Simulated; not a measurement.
Input:

```yaml
crystal:
  periodic: [false, false, false]
  atoms:
    - { symbol: Si, position_ang: [-0.1897, 0.5276, 0.0134] }
    - { symbol: F, position_ang: [1.6805, -0.1466, 0.2896] }
    - { symbol: O, position_ang: [-0.0759, 1.1556, 1.4967] }
    - { symbol: O, position_ang: [0.3763, 1.2321, -1.333] }
    - { symbol: O, position_ang: [-1.8009, 0.5585, -0.216] }
    - { symbol: H, position_ang: [1.1595, -1.2325, 0.2131] }
    - { symbol: "N", position_ang: [-0.1114, -1.591, 0.0198] }
    - { symbol: H, position_ang: [0.7648, 1.1493, 1.947] }
    - { symbol: H, position_ang: [1.3217, 1.2703, -1.4579] }
    - { symbol: H, position_ang: [-2.1524, 1.1156, -0.9036] }
    - { symbol: H, position_ang: [-0.6144, -2.0104, 0.7815] }
    - { symbol: H, position_ang: [-0.358, -2.0285, -0.8507] }
magnetization:
  spin_polarized: true
basis:
  gaussian: { orbitals: STO-3G }
hamiltonian:
  xc: pbe0
  dispersion: d4
md:
  timestep: 0.5
  n_steps: 150
  ensemble: nve
  temperature: 600.0
  initial_velocities: maxwell_boltzmann
  seed: 513356
```

Run as:

```bash
$ dft run input.yaml --threads 1 --pin off --max-ram 2048MiB --backend cpu --events-out ev --progress --plain --runs-dir out
```

Hardware: 1 thread of Arm Neoverse V1, on a shared host.

Question: Roughly how long does this run take, and how much memory?

Answer: 12 min, with a peak of 0.16 GiB, for 151 ionic steps.
